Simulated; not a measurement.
A set of 12 reactions (isomerisation), with CCSD(T)/CBS values in kJ/mol:

```csv
reaction,ΔE
`O[CH2][InH][Br]` → `[OH][InH][CH2]Br`,58.4
`C[SiH2][SiH](O)O` → `O[SiH2]C(O)[SiH3]`,216.7
`NCCO[SiH3]` → `CC(O)N[SiH3]`,7.9
`O[CH]1C[NH][AlH]1` → `O/C=N/[CH2][AlH2]`,57.6
`C/N=C(\O)OC` → `CC(O)NC=O`,-70.9
`C=C(C)O[SiH3]` → `C1C[SiH2]CO1`,68.9
`BrC1C[SiH2]1` → `C=C([SiH3])Br`,-46.9
`C=C(C)O[SiH3]` → `C[SiH2]CC=O`,19.0
`C/C=C(\C)[SiH3]` → `C/C=C/[SiH2]C`,-41.4
`[CH2]1O[SiH2][SiH2][AlH]1` → `O=C[SiH2][SiH2][AlH2]`,151.9
`CC(Cl)C=O` → `C=CC(O)Cl`,40.3
`NCCO[SiH3]` → `C[SiH](N)CO`,-53.4
```

Isolated molecules relaxed with PBE0-D4/def2-TZVP; ΔE leaves out vibrations. CCSD(T)/CBS is the MP2 limit (def2-TZVPP, def2-QZVPP) plus CCSD(T) − MP2 in def2-TZVPP, frozen cores. Double bonds are as drawn, so ΔE can hold a change between cis and trans. DFT in def2-TZVPP. B3LYP here is the variant with VWN-RPA as its local correlation; programs differ in this. def2 core potentials past Kr. For Br, In outer-core shells are correlated without core-valence functions, which leaves a few kJ/mol of doubt a bond. Scalar relativity is left out up to krypton. One conformer a species, not always the lowest.

Question: Give the mean, mean absolute and largest difference (level minus CCSD(T)/CBS, kJ/mol) for: r2SCAN-D4, B3LYP-D4, ωB97M-V, PBE, PBE0, B3LYP, HF/def2-TZVPP, MP2/def2-TZVPP, SCS-MP2/def2-TZVPP, CCSD(T)/def2-TZVPP, HF/def2-QZVPP, MP2/def2-QZVPP, SCS-MP2/def2-QZVPP, HF/CBS(def2). (Best estimate.)

Answer: The calculation gave: 
| level | mean | mean absolute | largest |
| --- | --- | --- | --- |
| r2SCAN-D4 | 0.3 | 5.3 | 13.6 |
| B3LYP-D4 | -0.5 | 6.3 | -18.3 |
| ωB97M-V | -0.3 | 4.6 | 9.5 |
| PBE | -3.4 | 8.9 | -17.9 |
| PBE0 | 0.2 | 7.0 | 18.1 |
| B3LYP | -0.8 | 7.6 | -21.7 |
| HF/def2-TZVPP | 2.4 | 17.1 | -34.2 |
| MP2/def2-TZVPP | 1.2 | 2.7 | 6.6 |
| SCS-MP2/def2-TZVPP | 0.6 | 4.5 | 10.2 |
| CCSD(T)/def2-TZVPP | -0.6 | 2.9 | -6.5 |
| HF/def2-QZVPP | 2.9 | 17.2 | -33.3 |
| MP2/def2-QZVPP | 1.6 | 3.5 | 9.6 |
| SCS-MP2/def2-QZVPP | 1.0 | 3.4 | 7.6 |
| HF/CBS(def2) | 3.0 | 17.3 | -33.1 |

The largest T1 diagnostic in the set is 0.016, for `O=C[SiH2][SiH2][AlH2]` (customary mark 0.02).

CCSD(T)/CBS is a level of theory with its own doubt, and the functionals carry their triple-zeta basis error, so these figures describe this set and don't rank the functionals.

Wall times of runs on species here (8 to 15 atoms): PBE0-D4/def2-TZVPP single point (22 runs), 1.7 to 7.5 s each; B3LYP-D4/def2-TZVPP single point (22 runs), 2.8 to 11 s each; B97M-V/def2-TZVPP single point (15 runs), 3.7 to 15 s each; MP2/def2-QZVPP single point (22 runs), 12 to 45 s each; PBE0-D4/def2-TZVP relaxation (22 runs), 15 s to 2.9 min each; CCSD(T)/def2-TZVPP single point (22 runs), 45 s to 11 min each. They ran on 4 threads of various AMD EPYC, Arm Neoverse and Intel Xeon processors (where recorded). Some hosts were shared, so the times are rough. The program was a development build.
